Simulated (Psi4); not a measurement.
The aim was a calculation of FGe, charge +1, singlet, at a GFN2-xTB geometry (a state made from the parent by changing its charge) with SCAN/pcseg-1 run with Psi4.

Here is a job for Psi4.
```
memory 2 GB

molecule mol {
1 1
  F    -0.000000   -0.000000   -1.329701
  Ge    0.000000    0.000000    0.373978
}

set basis pcseg-1
set reference rks

Energy('scan')
print_variables()
```

The log (banner, timings and long lists left out):

```
Traceback (most recent call last):
  File "psi4", line 375, in <module>
  File "<string>", line 23, in <module>

NameError: name 'Energy' is not defined

Printing out the relevant lines from the Psithon --> Python processed input file:
      Ge    0.000000    0.000000    0.373978
    ""","mol")
    core.IO.set_default_namespace("mol")
    core.set_global_option("BASIS", "pcseg-1")
    core.set_global_option("REFERENCE", "rks")
--> Energy('scan')
    print_variables()

!--------------------------------!
!                                !
!  name 'Energy' is not defined  !
!                                !
!--------------------------------!
```

Problem. What went wrong, and how is it mended?

Solution. The driver's name is misspelt. The program stops before any SCF cycle: `NameError: name 'Energy' is not defined`. Mend: energy(...).
```diff
-Energy('scan')
+energy('scan')
 print_variables()
```
The mended run converges to -2176.50270 Eh.
